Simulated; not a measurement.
Reactions of `C[SiH]1CO[SiH2]1`.

Computed with an electronic-structure code on PBE0-D4/def2-TZVP structures; ΔE is electronic, products minus reactants. CCSD(T)/CBS is the MP2 limit (def2-TZVPP, def2-QZVPP) plus CCSD(T) − MP2 in def2-TZVPP, frozen cores. This one scheme is used for every species. Functionals use def2-TZVPP. B3LYP here is the variant with VWN-RPA as its local correlation; programs differ in this. For Br, Sc outer-core shells are correlated without core-valence functions, which leaves a few kJ/mol of doubt a bond. Scalar relativity is left out up to krypton. Each species was taken in one conformer, which may not be the lowest.

```
                                                                                         reaction  CCSD(T)/CBS(def2) (eV)
                                                    `C[SiH]1CO[SiH2]1` → `O[Si@H]1C[C@@H]1[SiH3]`                   -0.03
                                                        `C[SiH]1CO[SiH2]1` → `O[SiH2]/C=C/[SiH3]`                   -0.30
`C[SiH]1CO[SiH2]1` + `[SiH3][O][Sc]([Cl])[Cl]` → `Cl[SiH]1CO[SiH2]1` + `[CH3][Sc]([Cl])[O][SiH3]`                    1.41
                                                          `C[SiH]1CO[SiH2]1` → `C=CO[SiH2][SiH3]`                       ?
                                                          `C[SiH]1CO[SiH2]1` → `C=C[SiH2][SiH2]O`                   -0.17
                  `C[SiH]1CO[SiH2]1` + `[SiH3]C[SiH2]Br` → `[SiH3][SiH]1CO[SiH2]1` + `CC[SiH2]Br`                    0.48
                                                          `C[SiH]1CO[SiH2]1` → `C=C[SiH2]O[SiH3]`                   -1.40
                                                             `C[SiH]1CO[SiH2]1` → `CC[Si]O[SiH3]`                       ?
                                             `C[SiH]1CO[SiH2]1` + HCl → `Cl[SiH]1CO[SiH2]1` + CH₄                   -1.06
                                                         `C[SiH]1CO[SiH2]1` → `COC1[SiH2][SiH2]1`                       ?
```

(1) Fill in the missing values. (An estimate is asked.)

Largest T1 diagnostic: 0.014, for `[SiH3][O][Sc]([Cl])[Cl]`.

## Answers

(1) The calculation gave: `C[SiH]1CO[SiH2]1` → `C=CO[SiH2][SiH3]`: +0.49 eV; `C[SiH]1CO[SiH2]1` → `CC[Si]O[SiH3]`: -0.82 eV; `C[SiH]1CO[SiH2]1` → `COC1[SiH2][SiH2]1`: +2.57 eV.

Wall-clock times of runs on species here (2 to 13 atoms): CCSD(T)/def2-QZVPP single point (2 runs), 0.95 to 4.8 s each on 2 threads; MP2/def2-QZVPP single point (14 runs), 6 to 54 s each on 2 to 4 threads, plus one NVIDIA H100 GPU for one of the runs; PBE0-D4/def2-TZVP relaxation (16 runs), 0.65 s to 1.7 min each on 2 to 4 threads, plus one NVIDIA H100 GPU for one of the runs; CCSD(T)/def2-TZVPP single point (16 runs), 0.25 s to 4.9 min each on 2 to 4 threads, plus one NVIDIA H100 GPU for one of the runs. They ran on various AMD EPYC, Arm Neoverse and Intel Xeon processors (where recorded). Some hosts and some GPUs were shared, so the times are rough. The program was a development build.
